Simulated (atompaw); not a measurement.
# Plane-wave convergence, PAW (atompaw) potential for manganese (Mn)

atompaw 4.2.0.5 input, output lines left out:

```
Mn 25
GGA-PBESOL scalarrelativistic loggrid 1500 logderivrange -8 5 326
4 4 3 0 0 0
4 1 0
3 2 5
0 0 0
c
c
v
v
c
v
v
v
2
1.90 1.80 1.65 1.35
n
n
y
2.15
n
custom rrkj gramschmidtortho sinc
3 0.5 troulliermartins
1.46
1.90
0.95
1.90
1.90
1.90
```

The pseudo-atom Hamiltonian at the reference potential is diagonalised in spherical Bessel functions j_l(qr) that vanish at 20 bohr, with q² up to the cutoff. All-electron valence levels (Ry): 3s -6.2947, 4s -0.3767, 3p -4.0044, 4p -0.0990, 3d -0.4994.

Question: How do the lowest levels (Ry) of each channel move with the cutoff, and are there ghosts?

Answer:

| cutoff (Ry) | s #1 | s #2 | s #3 | p #1 | p #2 | p #3 | d #1 | d #2 | f #1 | f #2 | Σ f·Δε (mRy) |
| --- | --- | --- | --- | --- | --- | --- | --- | --- | --- | --- | --- |
| 8 | -6.0785 | -0.2390 | 0.0198 | -0.0952 | 0.0476 | 0.1639 | 0.0573 | 0.1379 | 0.1103 | 0.2345 | 26945.3 |
| 12 | -6.2086 | -0.2751 | 0.0157 | -0.0982 | 0.0470 | 0.1628 | 0.0561 | 0.1323 | 0.1103 | 0.2345 | 26589.2 |
| 21 | -6.2860 | -0.3564 | 0.0074 | -0.2841 | -0.0983 | 0.0471 | -0.4732 | 0.0598 | 0.1103 | 0.2345 | 22510.1 |
| 30 | -6.2940 | -0.3757 | 0.0057 | -3.1922 | -0.0990 | 0.0469 | -0.4988 | 0.0597 | 0.1103 | 0.2345 | 4878.9 |
| 40 | -6.2943 | -0.3763 | 0.0057 | -3.7660 | -0.0990 | 0.0469 | -0.4991 | 0.0597 | 0.1103 | 0.2345 | 1433.0 |
| 50 | -6.2946 | -0.3767 | 0.0057 | -3.9344 | -0.0990 | 0.0468 | -0.4993 | 0.0597 | 0.1103 | 0.2345 | 419.8 |
| 70 | -6.2947 | -0.3767 | 0.0056 | -3.9966 | -0.0990 | 0.0468 | -0.4994 | 0.0597 | 0.1103 | 0.2345 | 46.3 |
| 90 | -6.2947 | -0.3767 | 0.0056 | -4.0035 | -0.0990 | 0.0468 | -0.4994 | 0.0597 | 0.1103 | 0.2345 | 4.9 |
| 110 | -6.2947 | -0.3768 | 0.0056 | -4.0038 | -0.0990 | 0.0468 | -0.4994 | 0.0597 | 0.1103 | 0.2345 | 2.6 |
| 160 | -6.2947 | -0.3768 | 0.0056 | -4.0042 | -0.0990 | 0.0468 | -0.4994 | 0.0597 | 0.1103 | 0.2345 | 0.6 |
| 200 | -6.2947 | -0.3768 | 0.0056 | -4.0042 | -0.0990 | 0.0468 | -0.4994 | 0.0597 | 0.1103 | 0.2345 | 0.3 |
| 400 | -6.2947 | -0.3768 | 0.0056 | -4.0043 | -0.0990 | 0.0468 | -0.4994 | 0.0597 | 0.1103 | 0.2345 | 0.0 |

Result: no extra level below or beside the all-electron valence levels (s, p, d, f tested); 10 mRy is reached at 90 Ry and 1 mRy at 160 Ry.

The atompaw run behind this needed 7 s (wall time) on one thread (processor not recorded).
